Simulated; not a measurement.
The numbers below are computed, except where a source is named.
All-electron atom: Np32+ in [Kr] 4d10 4f14 5s1 (the NIST ground configuration).

Level of theory: Dirac Kohn-Sham, relativistic LDA (MacDonald-Vosko exchange, VWN5 correlation), spin-unpolarised, spherical densities, finite nucleus; Fermi nuclear charge, rms radius 5.7436 fm (a radial shooting solver on a logarithmic mesh with Libxc functionals).

Energy parts (hartree):
total: -28301.6083
kinetic: 34714.4672
electron-nucleus: -70946.2796
Hartree: 8295.9462
exchange-correlation: -365.7421

Orbitals (lengths in bohr, moments of r in powers of bohr):
| orbital | occ. | eigenvalue (hartree) | <r^2> | small-component weight |
|---|---|---|---|---|
| 1s1/2 | 2 | -4365.105 | 0.0002568 | 1.29e-01 |
| 2s1/2 | 2 | -848.0562 | 0.003769 | 3.06e-02 |
| 2p1/2 | 2 | -820.6292 | 0.002588 | 3.08e-02 |
| 2p3/2 | 4 | -674.4148 | 0.003747 | 2.60e-02 |
| 3s1/2 | 2 | -240.3972 | 0.02429 | 1.06e-02 |
| 3p1/2 | 2 | -227.7098 | 0.02175 | 1.05e-02 |
| 3p3/2 | 4 | -193.7530 | 0.02779 | 9.12e-03 |
| 3d3/2 | 4 | -173.4320 | 0.02076 | 9.03e-03 |
| 3d5/2 | 6 | -166.5134 | 0.02236 | 8.68e-03 |
| 4s1/2 | 2 | -85.96579 | 0.1105 | 3.93e-03 |
| 4p1/2 | 2 | -80.16060 | 0.1095 | 3.84e-03 |
| 4p3/2 | 4 | -71.01629 | 0.1348 | 3.30e-03 |
| 4d3/2 | 4 | -61.68242 | 0.1317 | 3.12e-03 |
| 4d5/2 | 6 | -59.96091 | 0.1394 | 2.99e-03 |
| 4f5/2 | 6 | -47.65111 | 0.1263 | 2.68e-03 |
| 4f7/2 | 8 | -47.17896 | 0.1296 | 2.63e-03 |
| 5s1/2 | 1 | -41.75462 | 0.3971 | 1.60e-03 |

The highest occupied level is 5s1/2 at -1136.2 eV. Summed over all electrons, <r^2> = 4.983 bohr^2, which gives a Langevin (diamagnetic) susceptibility term of -3.95 x 10^-6 cm^3/mol.

The calculation behind this needed 0.11 s of wall time on one thread (processor not recorded).
